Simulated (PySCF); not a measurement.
All values below come from TPSSh-D3(BJ)/def2-TZVP // CAM-B3LYP-D3(BJ)/def2-SVP run with PySCF 2.14.0. All species are isolated molecules in the gas phase. One relaxed conformer stands for a flexible species; it need not be the lowest. Delta-SCF ions had no search for a lower state. Excitations are Tamm–Dancoff values on a coarser integration grid. The basis has no diffuse functions, so Rydberg states are missing or too high.

Reference species (SMILES): `C[O][In]([O]C)[O]C` (neutral, multiplicity 1).

```yaml
S1 excitation (TDA): 3.94 eV
vertical ionisation energy (Delta-SCF): 8.96 eV
S1–T1 gap (TDA): 0.29 eV
HOMO–LUMO gap: 4.51 eV
```

Changed species: `C[CH2][In]([CH2]C)[O]C` (2 of 3 OCH3 replaced by C2H5; the reference has 0 of 3 OCH3 replaced by C2H5).

**Question.** What does the change do to the S1 excitation (TDA), vertical ionisation energy (Delta-SCF), S1–T1 gap (TDA) and HOMO–LUMO gap?

**Answer.** the S1 excitation (TDA) goes up by 0.46 eV, to 4.40 eV; the vertical ionisation energy (Delta-SCF) decreases by 0.78 eV, to 8.18 eV; the S1–T1 gap (TDA) drops by 0.04 eV, to 0.25 eV; the HOMO–LUMO gap increases by 0.39 eV, to 4.90 eV.
